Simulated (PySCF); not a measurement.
Intended: P, charge +1, triplet, CAMB3LYP/6-31+G*, TDA in PySCF.

The PySCF input:
```python
from pyscf import gto, scf, dft, tdscf

mol = gto.M(
    atom='''
P     0.000000    0.000000    0.000000
''',
    basis='6-31+g*',
    charge=1,
    spin=2,
    verbose=4,
)

mf = dft.UKS(mol)
mf.xc = 'camb3lyp'
mf.max_cycle = 2
mf.kernel()
td = mf.TDA()
td.nstates = 5
td.kernel()
td.analyze()
```

It wrote (shortened):

```
Excited State   1:      7.43076 eV    166.85 nm  f=0.0085
       6a ->    9a      0.54237
       6b ->    7b     -0.82848
Excited State   2:      9.83768 eV    126.03 nm  f=0.1966
       7a ->   19a     -0.13329
       8a ->   10a      0.13154
       8a ->   18a     -0.13329
       6b ->    8b      0.96378
Excited State   3:      9.83768 eV    126.03 nm  f=0.1966
       7a ->   10a      0.13153
       7a ->   18a      0.13329
       8a ->   19a     -0.13329
       6b ->    9b      0.96378
Excited State   4:     11.08577 eV    111.84 nm  f=0.0822
       8a ->   10a      0.98285
       8a ->   14a      0.10530
       6b ->    8b     -0.13161
Excited State   5:     11.08581 eV    111.84 nm  f=0.0822
       7a ->   10a      0.98285
       7a ->   14a      0.10531
       6b ->    9b     -0.13161

** Transition electric dipole moments (AU) **
state          X           Y           Z        Dip. S.      Osc.
  1        -0.1906     -0.0605      0.0805      0.0464      0.0085
  2         0.3478      0.0132      0.8333      0.8156      0.1966
  3        -0.2387      0.8667      0.0859      0.8156      0.1966
  4         0.2108      0.0118      0.5080      0.3027      0.0822
  5        -0.1469      0.5279      0.0487      0.3027      0.0822

** Transition velocity dipole moments (imaginary part, AU) **
state          X           Y           Z        Dip. S.      Osc.
  1        -0.0335     -0.0106      0.0142      0.0014      0.0035
  2         0.1065      0.0040      0.2551      0.0764      0.1410
  3        -0.0731      0.2653      0.0263      0.0764      0.1410
  4         0.0790      0.0044      0.1904      0.0425      0.0696
  5        -0.0551      0.1979      0.0183      0.0425      0.0696

** Transition magnetic dipole moments (imaginary part, AU) **
state          X           Y           Z
  1        -0.0000     -0.0000     -0.0000
  2        -0.0000      0.0000      0.0000
  3        -0.0000      0.0000      0.0000
  4         0.0000     -0.0000     -0.0000
  5         0.0000     -0.0000     -0.0000
```

### Question
Find the mistake and give the fix.

### Answer
The response ran on an unconverged SCF. The run doesn't converge: `WARN: Ground state SCF is not converged`. Mend: converge the SCF first.
```diff
 mf.xc = 'camb3lyp'
-mf.max_cycle = 2
 mf.kernel()
```
The mended run converges to -340.86368 Eh.
